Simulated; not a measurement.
Reactions of F2GaHSe (`[F][Ga]([F])[SeH]`).

Calculated with an electronic-structure code (gas phase, PBE0-D4/def2-TZVP geometries, no zero-point term in ΔE). CCSD(T)/CBS adds triple-zeta CCSD(T) − MP2 to the extrapolated MP2 energy (def2 sets, frozen cores). This one scheme is used for every species. DFT in def2-TZVPP. B3LYP here is the variant with VWN-RPA as its local correlation; programs differ in this. def2 core potentials past Kr. For Ga, Se, Te outer-core shells are correlated without core-valence functions, which leaves a few kJ/mol of doubt a bond. Scalar relativity is left out up to krypton. One conformer a species, not always the lowest.

| reaction | HF/CBS(def2) (kJ/mol) | B3LYP-D4 (kJ/mol) | ωB97X-V (kJ/mol) | B2PLYP (kJ/mol) | CCSD(T)/CBS(def2) (kJ/mol) |
| --- | --- | --- | --- | --- | --- |
| `[F][Ga]([F])[SeH]` + NH₃ → `[NH2][Ga]([F])[F]` + H₂Se | 59 | 66 | 61 | 63 | 62 |
| `[F][Ga]([F])[SeH]` + `C[O][GaH2]` → `C[O][GaH][SeH]` + `[F][GaH][F]` | -13 | -13 | -13 | -13 | -15 |
| `[F][Ga]([F])[SeH]` + `C=CCN` → `C=CC(N)[SeH]` + `[F][GaH][F]` | 141 | 121 | 122 | 126 | 123 |
| `[F][Ga]([F])[SeH]` + `O[SiH3]` → `[F][Ga]([F])[O][SiH3]` + H₂Se | 29 | 45 | 41 | 41 | 43 |
| `[F][Ga]([F])[SeH]` + `CC` → `CC[SeH]` + `[F][GaH][F]` | 146 | 139 | 136 | 141 | 138 |
| `[F][Ga]([F])[SeH]` + `BOCO` → `OCOB[SeH]` + `[F][GaH][F]` | 47 | 34 | 32 | 36 | 32 |
| `[F][Ga]([F])[SeH]` + `CNC` → `CNC[SeH]` + `[F][GaH][F]` | 148 | 138 | 136 | 140 | 139 |
| `[F][Ga]([F])[SeH]` + HCl → `[F][Ga]([F])[Cl]` + H₂Se | -14 | 2 | -3 | -1 | 3 |
| `[F][Ga]([F])[SeH]` + `[SiH3][TeH]` → `[SeH][SiH2][TeH]` + `[F][GaH][F]` | 42 | 33 | 32 | 36 | 30 |

Largest T1 diagnostic: 0.015, for `C[O][GaH2]`.

Wall-clock times of runs on species here (2 to 12 atoms): PBE0-D4/def2-TZVPP single point (21 runs), 0.2 to 7 s each; wB97X-V/def2-TZVPP single point (21 runs), 0.6 to 14 s each; PBE0-D4/def2-TZVP relaxation (21 runs), 0.65 to 66 s each; PBE0-D4/def2-TZVP vibrational analysis (18 runs), 1.5 s to 2.7 min each. They ran on 2 to 4 threads of various AMD EPYC, Arm Neoverse and Intel Xeon processors (where recorded). Some hosts were shared, so the times are rough. The program was a development build.
